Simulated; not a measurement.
All-electron atom: Fm25+ in [Xe] 4f14 5d7. Calculated with a radial shooting solver on a logarithmic mesh with Libxc functionals: non-relativistic Kohn-Sham, LB94 model potential, spin-polarised, spherical densities, point nucleus; open shells are filled with parallel spins first (spin-orbit coupling, left out, can overturn this in heavy ions); relativity is left out, which matters for an element this heavy. Some entries of the table are withheld. Estimate them.

orbital  occ.  eigenvalue (Ry)  r(max) (bohr)  <r^2> (bohr^2)
1s down     1        -8846.247        0.01004       0.0003046
1s up       1        -8846.243        0.01004       0.0003046
2s up       1        -1601.279        0.05415        0.004645
2s down     1        -1601.237        0.05415        0.004645
2p up       3        -1555.769        0.04185        0.003401
2p down     3        -1555.746        0.04185        0.003401
3s up       1        -450.4133         0.1455         0.02757
3s down     1        -450.3991         0.1455         0.02756
3p up       3        -427.6123         0.1361         0.02503
3p down     3        -427.5894         0.1361         0.02503
3d up       5        -384.8687         0.1056         0.01877
3d down     5        -384.8191         0.1056         0.01877
4s up       1        -152.6652         0.3137          0.1195
4s down     1        -152.6393         0.3138          0.1196
4p up       3        -141.7594         0.3095          0.1187
4p down     3        -141.7303         0.3096          0.1188
4d up       5        -121.3293         0.2956          0.1147
4d down     5        -121.2954         0.2957          0.1148
4f up       7        -92.87406         0.2451          0.1011
4f down     7        -92.84564         0.2451          0.1012
5s up       1        -66.64235         0.6159          0.4399
5s down     1        -66.51360         0.6149          0.4385
5p up       3        -61.95536            (1)          0.4608
5p down     3        -61.81858            (2)          0.4593
5d up       5        -53.46212         0.6492          0.5070
5d down     2        -53.31476         0.6479          0.5053

Answer. 
(1) 5p up r(max) (bohr): 0.6268
(2) 5p down r(max) (bohr): 0.6257

Time and hardware: the calculation behind this needed 0.22 s on one thread (processor not recorded).
